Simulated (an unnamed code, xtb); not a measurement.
PBE against CCSD(T) for ZnH2, multiplicity 1. Each level is taken at its own relaxed geometries (xtb for GFN1-xTB; the unnamed code for the rest; where no basis is named, def2-TZVP; correlated levels with the program's default frozen cores; DFT functionals carry a dispersion term only where D3 is named; B3LYP without a tag has the VWN-RPA local term).

The structure compared is the lowest at CCSD(T) among those that both levels reach and that pass the checks made (modes over 15 cm⁻¹, clear bonding, no singlet with degenerate open orbitals and, where defined, T1 under 0.022 for singlets or 0.03 for open shells and <S²> within 0.1 of the pure value). Its geometry at CCSD(T):

```xyz
3

Zn     0.0000     0.0000     0.0000
H      0.2684    -1.5154     0.0912
H     -0.2684     1.5154    -0.0913
```
Charge 0, spin multiplicity 1.

```csv
quantity,GFN1-xTB,B3LYP/6-31G*,HF,PBE,MP2/6-31G*,MP2,CCSD(T)
mean Zn–H bond (Å),1.528,1.536,1.577,[?],1.536,1.521,1.542
highest mode (cm⁻¹),1781,1889,1865,[?],1899,1982,1889
harmonic zero-point energy (kcal/mol),6.24,6.84,7.08,[?],7.01,7.42,7.04
```

### Question
Estimate the withheld PBE values from the levels shown.

### Answer

- mean Zn–H bond (Å), PBE: 1.546
- highest mode (cm⁻¹), PBE: 1869
- harmonic zero-point energy (kcal/mol), PBE: 7.22

PBE − CCSD(T): mean Zn–H bond (Å) +0.004; highest mode (cm⁻¹) -20; harmonic zero-point energy (kcal/mol) +0.18.

The ab initio and DFT runs are restricted. Only some starts were tried; other isomers or loose complexes may lie lower. Modes are matched by rank, not by symmetry. 

CCSD(T) is a level with limits of its own, so these are differences from it and not errors. Atoms up to krypton are treated without relativity. Differences are taken before rounding.
Like structures have the same bonds, angles within 12° and torsions within 30°; open shells and d-metal species must also agree within 0.045 Å and 12 % in the top mode, and such a diatomic may not be both longer by over 0.015 Å and stiffer by over 3 % at one level, to screen out the grossest mismatches of electronic state.
MP2/6-31G*, MP2, CCSD(T): Frozen core orbitals: 5, fewer than the noble-gas cores hold.
Bonds are judged by distance (1.2 times the sum of covalent radii, 1.32 for bridging hydrogen, 1.5 where pieces are held stiffly; atoms across a flat four-ring of two O, N, S or halogen bridges, and doubly bridged s-block atoms, are not joined).
